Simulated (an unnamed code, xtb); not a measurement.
One start relaxed at several levels (xtb for GFN2-xTB, else the unnamed code in def2-TZVP; the unnamed code runs restricted): CH6Cl2Si2 (intended: SMILES [SiH3][C@H](Cl)[SiH2]Cl), all coordinates scaled by 0.85.

```xyz
11

Si    -0.2092    -0.9866     0.9187
C      0.4135    -0.3161    -0.3780
Cl     1.9098    -0.1864    -0.2065
Si    -0.2256     1.1217    -0.5917
Cl     0.4121     1.8458    -2.0875
H     -1.4460    -1.0989     0.7771
H      0.0337    -0.2740     1.9165
H      0.2941    -2.1186     1.0830
H      0.2286    -0.8560    -1.1285
H     -1.4675     1.0148    -0.6842
H      0.0566     1.8543     0.3810
```
Charge 0, spin multiplicity 1.

Bonds are judged by distance (1.2 times the sum of covalent radii, 1.32 for bridging hydrogen, 1.5 where pieces are held stiffly; atoms across a flat four-ring of two O, N, S or halogen bridges, and doubly bridged s-block atoms, are not joined).

| level | first stationary point | lowering from it (kcal/mol) | final structure | point group | Cl–Si bonds (Å) | C–Cl bonds (Å) | C–Si bonds (Å) | lowest mode (cm⁻¹) | rough cost (core-s, shared machine) |
|---|---|---|---|---|---|---|---|---|---|
| GFN2-xTB | minimum | 0.0 | same bonds | C1 | 2.005 | 1.806 | 1.908 to 1.910 | 42 | - |
| PBE | minimum | 0.0 | same bonds | C1 | 2.066 | 1.815 | 1.886 to 1.902 | 49 | 600 |
| B3LYP (VWN5) | minimum | 0.0 | same bonds | C1 | ___ | ___ | ___ | 50 | 1000 |

### Question
Estimate the withheld B3LYP (VWN5) entries.

### Answer

- B3LYP (VWN5), Cl–Si bonds (Å): 2.065
- B3LYP (VWN5), C–Cl bonds (Å): 1.824
- B3LYP (VWN5), C–Si bonds (Å): 1.882 to 1.898
